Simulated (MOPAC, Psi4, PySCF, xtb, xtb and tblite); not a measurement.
Internal rotation in SMILES [SiH3]O[SiH2]c1cccs1, singlet. Scanned: dihedral O2–Si3–C4–S8; all other coordinates were relaxed at GFN2-xTB. Points at φ and −φ are mirror images.

Geometry of the scan point at 135° (Å):
```
16

Si    -2.8647    -0.7792     0.0944
O     -2.0439     0.6185     0.1288
Si    -0.7982     1.6308     0.3397
C      0.7999     0.6866     0.0707
C      1.1364    -0.5588     0.5169
C      2.4176    -0.9873     0.1105
C      3.0525    -0.0591    -0.6505
S      2.0921     1.3463    -0.8814
H     -4.2274    -0.3843    -0.2465
H     -2.7732    -1.3861     1.4225
H     -2.2505    -1.6370    -0.9177
H     -0.8728     2.1318     1.7127
H     -0.9623     2.6585    -0.6833
H      0.4726    -1.1540     1.1199
H      2.8442    -1.9396     0.3720
H      4.0266    -0.1121    -1.0951
```

Methods: GFN2-xTB (xtb and tblite); B3LYP/def2-SVP // GFN2-xTB (Psi4); B3LYP-D3(BJ)/def2-SVP // GFN2-xTB (Psi4); PBE/def2-SVP // GFN2-xTB (Psi4); PBE-D3(BJ)/def2-SVP // GFN2-xTB (Psi4); AM1, restricted, heats of formation // GFN2-xTB (MOPAC); GFN1-xTB // GFN2-xTB (xtb); RKS-B3LYP/6-31G* = PySCF with restricted B3LYP/6-31G*, spherical d, density fitting // GFN2-xTB; RKS-LDA (SVWN5)/6-31G* = restricted LDA (SVWN5)/6-31G*, spherical d, density fitting // GFN2-xTB run with PySCF.

Least-squares fit of E(φ) = a0 + Σ (a_n cos nφ + b_n sin nφ), n = 1 to 4, to the 24 scan points, in kcal/mol above the lowest point of each profile (levels whose profile four harmonics don't fit are not listed):

```json
[
 {"method": "GFN2-xTB", "a0": "0.83", "a1": "0.20", "b1": "0.00", "a2": "-0.47", "b2": "0.00", "a3": "0.19", "b3": "0.00", "a4": "0.02", "b4": "0.00", "rms of fit": "0.00"},
 {"method": "B3LYP/def2-SVP", "a0": "0.69", "a1": "-0.11", "b1": "0.00", "a2": "0.64", "b2": "0.00", "a3": "0.14", "b3": "0.00", "a4": "-0.03", "b4": "0.00", "rms of fit": "0.04"},
 {"method": "B3LYP-D3(BJ)/def2-SVP", "a0": "0.50", "a1": "-0.24", "b1": "0.00", "a2": "0.40", "b2": "0.00", "a3": "0.17", "b3": "0.00", "a4": "0.06", "b4": "0.00", "rms of fit": "0.02"},
 {"method": "PBE/def2-SVP", "a0": "0.62", "a1": "-0.08", "b1": "0.00", "a2": "0.62", "b2": "0.00", "a3": "0.12", "b3": "0.00", "a4": "0.01", "b4": "0.00", "rms of fit": "0.02"},
 {"method": "PBE-D3(BJ)/def2-SVP", "a0": "0.52", "a1": "-0.13", "b1": "0.00", "a2": "0.50", "b2": "0.00", "a3": "0.13", "b3": "0.00", "a4": "0.06", "b4": "0.00", "rms of fit": "0.02"},
 {"method": "AM1", "a0": "0.83", "a1": "-0.25", "b1": "0.00", "a2": "0.76", "b2": "0.00", "a3": "-0.15", "b3": "0.00", "a4": "-0.06", "b4": "0.00", "rms of fit": "0.04"},
 {"method": "GFN1-xTB", "a0": "0.88", "a1": "-0.20", "b1": "0.00", "a2": "-0.64", "b2": "0.00", "a3": "0.19", "b3": "0.00", "a4": "-0.25", "b4": "0.00", "rms of fit": "0.09"},
 {"method": "RKS-B3LYP/6-31G*", "a0": "0.78", "a1": "-0.05", "b1": "0.00", "a2": "0.76", "b2": "0.00", "a3": "0.11", "b3": "0.00", "a4": "-0.01", "b4": "0.00", "rms of fit": "0.04"},
 {"method": "RKS-LDA (SVWN5)/6-31G*", "a0": "0.53", "a1": "-0.09", "b1": "0.00", "a2": "0.55", "b2": "0.00", "a3": "0.13", "b3": "0.00", "a4": "0.06", "b4": "0.00", "rms of fit": "0.03"}
]
```
